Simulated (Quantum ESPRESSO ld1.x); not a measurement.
Species: Md2+. Configuration: [Rn] 5f12 7s1 (not the ground configuration). Method: Dirac Kohn-Sham, LDA (Slater exchange, Perdew-Zunger correlation), spin-unpolarised, spherical densities, point nucleus; open shells fill j = l - 1/2 first; computed with ld1.x of Quantum ESPRESSO 7.5.

Unscreened Slater integrals over Kohn-Sham orbitals (hartree). Large and small components are both included.

F0(7s1/2,7s1/2): 0.29614
F0(7s1/2,5f7/2): 0.37271
G3(7s1/2,5f7/2): 0.022184
F0(7s1/2,5f5/2): 0.37378
G3(7s1/2,5f5/2): 0.020835
F0(7s1/2,6p3/2): 0.35534
G1(7s1/2,6p3/2): 0.051652
F0(5f7/2,5f7/2): 0.86130
F2(5f7/2,5f7/2): 0.42455
F4(5f7/2,5f7/2): 0.27668
F6(5f7/2,5f7/2): 0.20304
F0(5f7/2,5f5/2): 0.87469
F2(5f7/2,5f5/2): 0.43160
F4(5f7/2,5f5/2): 0.28150
G2(5f7/2,5f5/2): 0.43081
G4(5f7/2,5f5/2): 0.28109
G6(5f7/2,5f5/2): 0.20638
F0(5f7/2,6p3/2): 0.64323
F2(5f7/2,6p3/2): 0.26884
G2(5f7/2,6p3/2): 0.16318
G4(5f7/2,6p3/2): 0.12166
F0(5f5/2,5f5/2): 0.88867
F2(5f5/2,5f5/2): 0.43937
F4(5f5/2,5f5/2): 0.28692
F0(5f5/2,6p3/2): 0.64822
F2(5f5/2,6p3/2): 0.26547
G2(5f5/2,6p3/2): 0.15455
G4(5f5/2,6p3/2): 0.11625
F0(6p3/2,6p3/2): 0.55763
F2(6p3/2,6p3/2): 0.30441

Timing: the calculation behind this took 0.95 s on one thread of Intel Xeon at 2.6 GHz. The host was shared with other jobs.
